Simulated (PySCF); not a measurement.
C3H13NSi2. Atoms are numbered in the order given.

```xyz
19

C      1.9215     1.2356    -0.8059
N      1.1476     0.0074    -0.8299
C      0.1234    -0.1646     0.2119
C      0.6834    -0.3713     1.6374
Si    -1.1089     1.2969     0.2119
Si    -0.8518    -1.6967    -0.3751
H      2.4240     1.4610     0.1596
H      2.6981     1.1880    -1.5847
H      1.2779     2.0977    -1.0517
H      1.7782    -0.7963    -0.8176
H      1.2911     0.4893     1.9659
H      1.3269    -1.2692     1.6825
H     -0.1197    -0.5060     2.3814
H     -1.5048     1.6670    -1.1789
H     -2.3246     0.8827     0.9787
H     -0.5295     2.4970     0.8946
H     -1.7875    -2.1894     0.6838
H     -1.6269    -1.3971    -1.6142
H      0.1440    -2.7781    -0.6650
```

Geometry: r2SCAN-D4/def2-SVP. This is a generated structure with no PubChem entry under its InChIKey; it may be hypothetical. One conformer was computed; it need not be the lowest.

These are PBE/def2-TZVP (PySCF) values and carry that method's errors.

Atomic charges (e):

| atom | meta-Löwdin | IAO |
|---|---|---|
| C1 | -0.25 | -0.32 |
| N2 | -0.34 | -0.40 |
| C3 | -0.27 | -0.36 |
| C4 | -0.36 | -0.44 |
| Si5 | 0.40 | 0.52 |
| Si6 | 0.41 | 0.54 |
| H7 | 0.09 | 0.11 |
| H8 | 0.12 | 0.15 |
| H9 | 0.12 | 0.14 |
| H10 | 0.21 | 0.24 |
| H11 | 0.11 | 0.14 |
| H12 | 0.11 | 0.14 |
| H13 | 0.12 | 0.15 |
| H14 | -0.07 | -0.10 |
| H15 | -0.08 | -0.10 |
| H16 | -0.08 | -0.10 |
| H17 | -0.09 | -0.12 |
| H18 | -0.07 | -0.10 |
| H19 | -0.08 | -0.11 |

Computed Mayer and Wiberg (Löwdin basis) orders of the bonds:
```csv
bond,Mayer,Wiberg
C1–N2,1.01,1.42
N2–C3,0.93,1.29
C3–C4,0.94,1.22
C3–Si5,0.93,1.04
C3–Si6,0.96,1.04
C1–H7,0.95,0.92
C1–H8,0.96,0.92
C1–H9,0.96,0.90
N2–H10,0.91,0.87
C4–H11,0.96,0.89
C4–H12,0.95,0.89
C4–H13,0.96,0.89
Si5–H14,0.95,0.94
Si5–H15,0.94,0.93
Si5–H16,0.93,0.94
Si6–H17,0.93,0.94
Si6–H18,0.95,0.94
Si6–H19,0.93,0.93
```
